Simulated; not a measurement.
All-electron atom: No II in [Xe] 4f14 5d10 5f14 6s1.5 6p6 7s1 6f0.5 (fractional occupations, a model configuration). All-electron calculation, scalar-relativistic Kohn-Sham, SCAN, spin-polarised, spherical densities, finite nucleus; open shells are filled with parallel spins first (spin-orbit coupling, left out, can overturn this in heavy ions); meta-GGA in the generalised Kohn-Sham scheme; Fermi nuclear charge, rms radius 5.9 fm (estimated from 0.836 A^(1/3) + 0.57 fm). Program: a radial shooting solver on a logarithmic mesh with Libxc functionals.

Radial electron density D(r) = 4 pi r^2 rho(r):

r (bohr)  D(r) (e/bohr)   spin D(r)
0.0024            93.96      0.0123
0.003413          121.7      0.0143
0.004852          144.5      0.0138
0.0069            153.3     0.00935
0.00989           144.0     0.00203
0.01406           132.2  -0.0000901
0.01999           147.6      0.0123
0.02843           191.6      0.0289
0.04043           203.7      0.0162
0.05748           168.0     0.00183
0.08174           182.9      0.0487
0.1162            196.1      0.0148
0.1653            135.3      0.0225
0.235             152.0      0.0706
0.3341            106.3      0.0301
0.4751            55.58       0.195
0.6755            51.87     -0.0270
0.9605            28.66       0.580
1.366             14.05       0.427
1.942             4.860       0.291
2.784             1.085       0.460
3.958            0.2792       0.249
5.628           0.06114      0.0607
8.002           0.05575      0.0557
11.38           0.05128      0.0513
16.18           0.01254      0.0125
23.01         0.0004013    0.000401

D(r) has 6 maxima, at r = 0.00684, 0.0361, 0.103, 0.249, 0.571, 9.32 bohr, and minima at 0.0145, 0.0643, 0.179, 0.498, 6.55 bohr, inside which lie 1.80, 10.72, 30.33, 63.28, 100.56 electrons.

Run time: the run behind this took 0.41 s (wall time) on one thread (processor not recorded).
